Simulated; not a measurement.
## Molecular dynamics of C2H4Al2

The input (input.yaml):

```yaml
crystal:
  periodic: [false, false, false]
  atoms:
    - { symbol: Al, position_ang: [-0.943974, 1.482182, -0.308047] }
    - { symbol: C, position_ang: [0.005994, -0.116123, 0.016754] }
    - { symbol: C, position_ang: [1.334969, -0.485189, 0.205708] }
    - { symbol: Al, position_ang: [0.260504, -1.897701, 0.297049] }
    - { symbol: H, position_ang: [-1.260637, 1.90572, -1.716271] }
    - { symbol: H, position_ang: [-1.509245, 2.274862, 0.838619] }
    - { symbol: H, position_ang: [2.226891, 0.168637, 0.202884] }
    - { symbol: H, position_ang: [-0.114491, -3.332389, 0.463304] }
basis:
  gaussian: { orbitals: STO-3G }
hamiltonian:
  xc: b3lyp
md:
  timestep: 0.5
  n_steps: 250
  ensemble: nvt_langevin
  temperature: 300.0
  initial_velocities: maxwell_boltzmann
  seed: 808751
  friction: 0.01
  temperature_schedule:
    - { n_steps: 62, end_temperature: 300.0 }
    - { n_steps: 188, end_temperature: 600.0 }
scf:
  lower_state_search: "off"
```

Command:

```bash
$ dft run input.yaml --threads 1 --pin off --max-ram 2048MiB --backend cpu --events-out ev --progress --plain --runs-dir out
```

It starts from a relaxed structure.

Output, in part (one step line in 5, the closing report, with atoms numbered from 0):

```
md step     0: t =     0.00 fs  T =   262.5 K (target 300.0 K)  F+E_penalty+E_count = -15145.72441811 eV  E_kin = 0.271446 eV  (13 SCF iters)
md step     5: t =     2.50 fs  T =   127.2 K (target 300.0 K)  F+E_penalty+E_count = -15145.62043863 eV  E_kin = 0.131557 eV  (13 SCF iters)
md step    10: t =     5.00 fs  T =   145.7 K (target 300.0 K)  F+E_penalty+E_count = -15145.63026235 eV  E_kin = 0.150700 eV  (14 SCF iters)
md step    15: t =     7.50 fs  T =   126.1 K (target 300.0 K)  F+E_penalty+E_count = -15145.59598817 eV  E_kin = 0.130351 eV  (13 SCF iters)
md step    20: t =    10.00 fs  T =   103.9 K (target 300.0 K)  F+E_penalty+E_count = -15145.54206285 eV  E_kin = 0.107486 eV  (13 SCF iters)
md step    25: t =    12.50 fs  T =   156.3 K (target 300.0 K)  F+E_penalty+E_count = -15145.60767954 eV  E_kin = 0.161651 eV  (14 SCF iters)
md step    30: t =    15.00 fs  T =   163.2 K (target 300.0 K)  F+E_penalty+E_count = -15145.61755683 eV  E_kin = 0.168765 eV  (14 SCF iters)
md step    35: t =    17.50 fs  T =   156.0 K (target 300.0 K)  F+E_penalty+E_count = -15145.60588322 eV  E_kin = 0.161329 eV  (14 SCF iters)
md step    40: t =    20.00 fs  T =   240.6 K (target 300.0 K)  F+E_penalty+E_count = -15145.66583482 eV  E_kin = 0.248781 eV  (20 SCF iters)
md step    45: t =    22.50 fs  T =   129.1 K (target 300.0 K)  F+E_penalty+E_count = -15145.56399514 eV  E_kin = 0.133481 eV  (13 SCF iters)
md step    50: t =    25.00 fs  T =   155.8 K (target 300.0 K)  F+E_penalty+E_count = -15145.57788029 eV  E_kin = 0.161081 eV  (13 SCF iters)
md step    55: t =    27.50 fs  T =   179.4 K (target 300.0 K)  F+E_penalty+E_count = -15145.59470444 eV  E_kin = 0.185554 eV  (13 SCF iters)
md step    60: t =    30.00 fs  T =   174.2 K (target 300.0 K)  F+E_penalty+E_count = -15145.55258840 eV  E_kin = 0.180153 eV  (20 SCF iters)
md step    65: t =    32.50 fs  T =   280.6 K (target 304.0 K)  F+E_penalty+E_count = -15145.65819578 eV  E_kin = 0.290214 eV  (20 SCF iters)
md step    70: t =    35.00 fs  T =   197.2 K (target 312.0 K)  F+E_penalty+E_count = -15145.59560884 eV  E_kin = 0.203957 eV  (20 SCF iters)
md step    75: t =    37.50 fs  T =   201.7 K (target 319.9 K)  F+E_penalty+E_count = -15145.58855990 eV  E_kin = 0.208567 eV  (13 SCF iters)
md step    80: t =    40.00 fs  T =   263.1 K (target 327.9 K)  F+E_penalty+E_count = -15145.64007834 eV  E_kin = 0.272100 eV  (20 SCF iters)
md step    85: t =    42.50 fs  T =   147.1 K (target 335.9 K)  F+E_penalty+E_count = -15145.51902592 eV  E_kin = 0.152086 eV  (13 SCF iters)
md step    90: t =    45.00 fs  T =   207.4 K (target 343.9 K)  F+E_penalty+E_count = -15145.58916491 eV  E_kin = 0.214428 eV  (14 SCF iters)
md step    95: t =    47.50 fs  T =   237.9 K (target 351.9 K)  F+E_penalty+E_count = -15145.61804865 eV  E_kin = 0.246013 eV  (20 SCF iters)
md step   100: t =    50.00 fs  T =   208.8 K (target 359.8 K)  F+E_penalty+E_count = -15145.55175193 eV  E_kin = 0.215934 eV  (14 SCF iters)
md step   105: t =    52.50 fs  T =   302.2 K (target 367.8 K)  F+E_penalty+E_count = -15145.65441802 eV  E_kin = 0.312515 eV  (20 SCF iters)
md step   110: t =    55.00 fs  T =   180.6 K (target 375.8 K)  F+E_penalty+E_count = -15145.51912587 eV  E_kin = 0.186771 eV  (14 SCF iters)
md step   115: t =    57.50 fs  T =   163.9 K (target 383.8 K)  F+E_penalty+E_count = -15145.50580416 eV  E_kin = 0.169473 eV  (13 SCF iters)
md step   120: t =    60.00 fs  T =   217.2 K (target 391.8 K)  F+E_penalty+E_count = -15145.55655878 eV  E_kin = 0.224582 eV  (20 SCF iters)
md step   125: t =    62.50 fs  T =   197.9 K (target 399.7 K)  F+E_penalty+E_count = -15145.48435389 eV  E_kin = 0.204619 eV  (14 SCF iters)
md step   130: t =    65.00 fs  T =   315.1 K (target 407.7 K)  F+E_penalty+E_count = -15145.55352469 eV  E_kin = 0.325841 eV  (20 SCF iters)
md step   135: t =    67.50 fs  T =   294.8 K (target 415.7 K)  F+E_penalty+E_count = -15145.54193305 eV  E_kin = 0.304844 eV  (20 SCF iters)
md step   140: t =    70.00 fs  T =   314.6 K (target 423.7 K)  F+E_penalty+E_count = -15145.54703098 eV  E_kin = 0.325273 eV  (20 SCF iters)
md step   145: t =    72.50 fs  T =   366.5 K (target 431.6 K)  F+E_penalty+E_count = -15145.58311643 eV  E_kin = 0.378942 eV  (20 SCF iters)
md step   150: t =    75.00 fs  T =   362.5 K (target 439.6 K)  F+E_penalty+E_count = -15145.57260043 eV  E_kin = 0.374809 eV  (20 SCF iters)
md step   155: t =    77.50 fs  T =   310.9 K (target 447.6 K)  F+E_penalty+E_count = -15145.54758544 eV  E_kin = 0.321451 eV  (14 SCF iters)
md step   160: t =    80.00 fs  T =   378.2 K (target 455.6 K)  F+E_penalty+E_count = -15145.53477121 eV  E_kin = 0.391080 eV  (20 SCF iters)
md step   165: t =    82.50 fs  T =   330.9 K (target 463.6 K)  F+E_penalty+E_count = -15145.58428400 eV  E_kin = 0.342227 eV  (20 SCF iters)
md step   170: t =    85.00 fs  T =   360.8 K (target 471.5 K)  F+E_penalty+E_count = -15145.58459504 eV  E_kin = 0.373117 eV  (20 SCF iters)
md step   175: t =    87.50 fs  T =   252.2 K (target 479.5 K)  F+E_penalty+E_count = -15145.50576579 eV  E_kin = 0.260769 eV  (13 SCF iters)
md step   180: t =    90.00 fs  T =   362.5 K (target 487.5 K)  F+E_penalty+E_count = -15145.58975362 eV  E_kin = 0.374822 eV  (20 SCF iters)
md step   185: t =    92.50 fs  T =   389.9 K (target 495.5 K)  F+E_penalty+E_count = -15145.59247888 eV  E_kin = 0.403217 eV  (20 SCF iters)
md step   190: t =    95.00 fs  T =   422.8 K (target 503.5 K)  F+E_penalty+E_count = -15145.60257080 eV  E_kin = 0.437185 eV  (20 SCF iters)
md step   195: t =    97.50 fs  T =   433.9 K (target 511.4 K)  F+E_penalty+E_count = -15145.56549760 eV  E_kin = 0.448644 eV  (20 SCF iters)
md step   200: t =   100.00 fs  T =   281.1 K (target 519.4 K)  F+E_penalty+E_count = -15145.45738322 eV  E_kin = 0.290667 eV  (20 SCF iters)
md step   205: t =   102.50 fs  T =   344.7 K (target 527.4 K)  F+E_penalty+E_count = -15145.48489844 eV  E_kin = 0.356452 eV  (20 SCF iters)
md step   210: t =   105.00 fs  T =   382.3 K (target 535.4 K)  F+E_penalty+E_count = -15145.49168910 eV  E_kin = 0.395295 eV  (20 SCF iters)
md step   215: t =   107.50 fs  T =   280.8 K (target 543.4 K)  F+E_penalty+E_count = -15145.36992811 eV  E_kin = 0.290384 eV  (14 SCF iters)
md step   220: t =   110.00 fs  T =   394.3 K (target 551.3 K)  F+E_penalty+E_count = -15145.51863351 eV  E_kin = 0.407712 eV  (20 SCF iters)
md step   225: t =   112.50 fs  T =   349.6 K (target 559.3 K)  F+E_penalty+E_count = -15145.46865257 eV  E_kin = 0.361468 eV  (20 SCF iters)
md step   230: t =   115.00 fs  T =   304.4 K (target 567.3 K)  F+E_penalty+E_count = -15145.39351118 eV  E_kin = 0.314824 eV  (14 SCF iters)
md step   235: t =   117.50 fs  T =   375.3 K (target 575.3 K)  F+E_penalty+E_count = -15145.45085321 eV  E_kin = 0.388048 eV  (20 SCF iters)
md step   240: t =   120.00 fs  T =   325.0 K (target 583.2 K)  F+E_penalty+E_count = -15145.36327107 eV  E_kin = 0.336084 eV  (20 SCF iters)
md step   245: t =   122.50 fs  T =   469.3 K (target 591.2 K)  F+E_penalty+E_count = -15145.46078917 eV  E_kin = 0.485288 eV  (20 SCF iters)
md step   250: t =   125.00 fs  T =   411.5 K (target 599.2 K)  F+E_penalty+E_count = -15145.41541221 eV  E_kin = 0.425530 eV  (20 SCF iters)
Total energy: -15145.41561066 eV, -556.5837577602 hartree
Atom 0 at    -1.289596     1.187212    -0.242911 Å, force    -1.028449     0.571449    -0.001512 eV/Å
Atom 1 at    -0.059794    -0.187315     0.084146 Å, force     0.493705     0.805399     0.448679 eV/Å
Atom 2 at     1.294943    -0.280849     0.473457 Å, force     0.455719     2.821277     0.587686 eV/Å
Atom 3 at     0.727681    -1.741041    -0.253538 Å, force     0.144560    -3.816459    -0.883901 eV/Å
Atom 4 at    -1.021637     2.010749    -1.457439 Å, force     0.230732     0.139853    -0.281761 eV/Å
Atom 5 at    -2.666317     1.517683     0.358025 Å, force     0.732696    -0.470847     0.137718 eV/Å
Atom 6 at     1.954642     0.580016     0.843742 Å, force    -0.849357    -1.118736    -0.195993 eV/Å
Atom 7 at     0.891358    -3.222749    -0.663416 Å, force    -0.179605     1.068065     0.189084 eV/Å
Dipole moment:     0.017955    -0.294675    -0.034882 e Å
```

All steps were run. The schedule's set-point averaged 500 K over the second half and the system 349 K, so it lags behind the ramp. A run of 0.12 ps of so small a system gives no equilibrium averages. Limits of this set-up: minimal basis.

The same pairs are bonded in the first frame and the last. Pairs count as bonded within 1.25 times the sum of covalent radii (0.12 Å more for H–H).

Last frame:

```xyz
8
Properties=species:S:1:pos:R:3
Al -1.290 1.187 -0.243
C -0.060 -0.187 0.084
C 1.295 -0.281 0.473
Al 0.728 -1.741 -0.254
H -1.022 2.011 -1.457
H -2.666 1.518 0.358
H 1.955 0.580 0.844
H 0.891 -3.223 -0.663
```

Time of the run: 4.4 min on 1 thread of Arm Neoverse V1 (shared host), peak memory 0.079 GiB.
